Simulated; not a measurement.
Species: Po12+. Configuration: [Kr] 4d10 4f14 5s2 5p(1/2: 2, 3/2: 3) 5d(3/2: 4, 5/2: 1) (not the ground configuration). Method: Dirac Kohn-Sham, relativistic LDA (MacDonald-Vosko exchange, VWN5 correlation), spin-unpolarised, spherical densities, finite nucleus; Fermi nuclear charge, rms radius 5.5628 fm; computed with a radial shooting solver on a logarithmic mesh with Libxc functionals.

X-ray form factor f0, the Fourier transform of the density (f0(0) = 72):

| sin(theta)/lambda (1/angstrom) | f0 (electrons) |
|---|---|
| 0.05 | 71.667 |
| 0.1 | 70.688 |
| 0.15 | 69.126 |
| 0.2 | 67.071 |
| 0.25 | 64.637 |
| 0.3 | 61.945 |
| 0.4 | 56.234 |
| 0.5 | 50.666 |
| 0.6 | 45.639 |
| 0.8 | 37.478 |
| 1 | 31.244 |
| 1.25 | 25.217 |
| 1.5 | 20.797 |
| 2 | 15.706 |

Run time: the calculation behind this took 0.21 s of wall time on one thread (processor not recorded).
